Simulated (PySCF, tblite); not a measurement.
Isomers of C6H7F2NSi. Level: GFN2-xTB in tblite, geometry and Hessian alike; calculated harmonic values, unscaled, isolated species. This tight-binding method is rough: wavenumbers can miss measured ones by several per cent, in bad cases by 10 to 20. Modes of hydrogen on silicon can be 10 to 20 % off. One conformer each.

Electronic energies: PBE0/pcSseg-1 single points on the GFN2-xTB geometries (PySCF, gas phase).

| SMILES | electronic energy, lowest = 0 (kcal/mol) |
| --- | --- |
| C=C1C[C@@](C#N)(C(F)F)[SiH2]1 | 0.0 |
| N#C[C@@]12C[C@@H]1[C@@]2([SiH3])C(F)F | 25.4 |
| C#CC[Si@](C)(C#N)C(F)F | 1.7 |

How do GFN2-xTB zero-point energies change the relative energies?

| SMILES | ZPE (kcal/mol) | of it from modes above 1550 cm⁻¹ | electronic (kcal/mol) | with ZPE, lowest = 0 (kcal/mol) | lowest mode (cm⁻¹) | rings |
| --- | --- | --- | --- | --- | --- | --- |
| C=C1C[C@@](C#N)(C(F)F)[SiH2]1 | 70.4 | 34.0 | 0.0 | 0.0 | 28 | 1 |
| C#CC[Si@](C)(C#N)C(F)F | 70.3 | 37.1 | 1.7 | 1.7 | 27 | 0 |
| N#C[C@@]12C[C@@H]1[C@@]2([SiH3])C(F)F | 68.9 | 30.6 | 25.4 | 23.9 | 49 | 2 |

The zero-point energies span 1.5 kcal/mol, from `N#C[C@@]12C[C@@H]1[C@@]2([SiH3])C(F)F` to `C=C1C[C@@](C#N)(C(F)F)[SiH2]1`. The order is unchanged.

And how do the electronic energies of GFN2-xTB itself compare?

`C=C1C[C@@](C#N)(C(F)F)[SiH2]1` 0.0; `C#CC[Si@](C)(C#N)C(F)F` 39.7; `N#C[C@@]12C[C@@H]1[C@@]2([SiH3])C(F)F` 14.1 kcal/mol, lowest = 0. Against the energies above, taken from the same isomer `C=C1C[C@@](C#N)(C(F)F)[SiH2]1`, the largest difference is 38.0 kcal/mol.

What do entropy and thermal enthalpy add at 298.15 K and 1 bar (rigid rotor, harmonic oscillator, one conformer each)?

| SMILES | point group | symmetry number | S (cal/(mol K)) | H − H(0) (kcal/mol) | ZPE + H − H(0) − TS (kcal/mol) |
| --- | --- | --- | --- | --- | --- |
| C=C1C[C@@](C#N)(C(F)F)[SiH2]1 | C1 | 1 | 104.0 | 7.49 | 46.8 |
| C#CC[Si@](C)(C#N)C(F)F | C1 | 1 | 118.8 | 9.02 | 43.9 |
| N#C[C@@]12C[C@@H]1[C@@]2([SiH3])C(F)F | C1 | 1 | 103.2 | 7.48 | 45.6 |

Wall-clock times with 17 atoms in the input: PBE0/pcSseg-1 NMR shielding in PySCF (3 runs), 77 to 94 s each. They ran on one thread of Arm Neoverse N1. The times give a sense of scale. The hosts were shared with other jobs.
